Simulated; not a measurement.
Reactions of BBr₂F (`FB(Br)Br`).

Gas-phase electronic energies from the program, PBE0-D4/def2-TZVP geometries. CBS: MP2 limit from def2 TZ/QZ plus the TZ coupled-cluster correction, frozen cores. This one scheme is used for every species, atoms too. DFT in def2-TZVPP. Open shells (•) are unrestricted, without spin–orbit coupling. Spin–orbit coupling would lower the free atoms: clearly for Br. For Br outer-core shells are correlated without core-valence functions, so the limit isn't a true one: a few kJ/mol of doubt a bond, and 10 to 20 or more in all where bonds break to atoms. Scalar relativity is left out up to krypton. One conformer a species, not always the lowest.

```
                                             reaction  ωB97X-V (eV)
                         `FB(Br)Br` → `F[B]Br`• + Br•          4.57
               `FB(Br)Br` + CH₃OH → `COB(Br)Br` + H–F         -0.04
               `FB(Br)Br` + `C=N` → `C=NB(F)Br` + HBr         -0.10
                   `FB(Br)Br` + NH₃ → `NB(F)Br` + HBr         -0.61
                `FB(Br)Br` + CH₃OH → `COB(F)Br` + HBr         -0.79
                   `FB(Br)Br` + H–F → `FB(F)Br` + HBr         -0.80
`FB(Br)Br` + `FC[SiH2]CF` → `FB(F)Br` + `FC[SiH2]CBr`         -1.25
                   `FB(Br)Br` + H₂O → `OB(F)Br` + HBr         -0.75
                  `FB(Br)Br` + HCl → `FB(Cl)Br` + HBr         -0.13
                  `FB(Br)Br` + NH₃ → `NB(Br)Br` + H–F          0.06
```

Q: Give the CCSD(T)/CBS values in the same order. (Estimate.)

A: The calculation gave: 4.67, -0.14, -0.05, -0.55, -0.75, -0.69, -1.33, -0.67, -0.09, -0.01 eV.

Largest T1 diagnostic: 0.013, for `F[B]Br`•.

Wall-clock times of runs on species here (2 to 11 atoms): PBE0-D4/def2-TZVPP single point (19 runs), 0.15 to 6 s each; PBE0-D4/def2-TZVP vibrational analysis (17 runs), 0.8 s to 2.6 min each. They ran on 2 to 4 threads of various AMD EPYC, Arm Neoverse and Intel Xeon processors (where recorded). Some hosts were shared with other jobs. The program was a development build.
